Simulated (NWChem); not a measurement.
|  | SMILES | formula | geometry optimised at |
|---|---|---|---|
| A | CB(O)P | CH6BOP | PBE0/def2-SVP |
| B | [SiH3][Te][SeH] | SiH4TeSe | PBE-D3(BJ)/def2-SVP |
| C | [Mg]([Br])[F] | MgBrF | PBE0/def2-SVP |
| D | [Al]([F])([AsH2])[CH3] | CH5AlAsF | PBE0/def2-SVP |

Rank by dipole moment, lowest first, as NWChem gives it at PBE0/def2-SVP; def2 core potentials past Kr. Flexible species stand in one conformer each, which need not be the lowest.

C (0.31 D), B (1.01 D), D (1.85 D), A (2.62 D)
